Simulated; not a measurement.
Values are calculated unless marked as measured or tabulated.
Q: Rn IV, 83 electrons, occupied as [Hg] 6p2.75 7p0.25 (fractional occupations, a model configuration). Level of theory: scalar-relativistic Kohn-Sham, exchange-only B88, spin-polarised, spherical densities, finite nucleus; open shells are filled with parallel spins first (spin-orbit coupling, left out, can overturn this in heavy ions); Fermi nuclear charge, rms radius 5.6915 fm (a radial shooting solver on a logarithmic mesh with Libxc functionals). Some entries of the table are withheld. Estimate them.

orbital  occ.  eigenvalue (hartree)  <r> (bohr)
1s up       1             -3623.206     0.01504
1s down     1             -3623.203     0.01504
2s up       1             -660.8008     0.06326
2s down     1             -660.7996     0.06326
2p up       3             -560.7791     0.05799
2p down     3             -560.7771     0.05799
3s up       1             -162.9321      0.1632
3s down     1             -162.9305      0.1632
3p up       3             -134.6352      0.1660
3p down     3             -134.6333      0.1660
3d up       5             -107.4519      0.1506
3d down     5             -107.4502      0.1506
4s up       1             -39.70847      0.3567
4s down     1             -39.70553      0.3567
4p up       3             -30.43923      0.3817
4p down     3             -30.43609      0.3817
4d up       5             -20.23593      0.3988
4d down     5             -20.23242      0.3987
4f up       7              -9.11434      0.4071
4f down     7              -9.11048      0.4071
5s up       1              -8.55258      0.7686
5s down     1              -8.54409      0.7685
5p up       3              -5.84289      0.8703
5p down     3              -5.83381      0.8693
5d up       5              -2.84472       1.074
5d down     5              -2.82452       1.065
6s up       1                   (1)       1.781
6s down     1                   (2)       1.759
6p up    2.75              -1.31252         (3)
6p down     0              -1.20126         (4)
6d up       0              -0.70962       3.058
7s up       0              -0.69918       3.807
7p up    0.25              -0.53426       4.605

A: 
(1) 6s up eigenvalue (hartree): -1.90812
(2) 6s down eigenvalue (hartree): -1.81449
(3) 6p up <r> (bohr): 2.157
(4) 6p down <r> (bohr): 2.157

Timing: the run behind this took 0.42 s of wall time on one thread of Arm Neoverse N1. The host was shared with other jobs, which can slow a run.
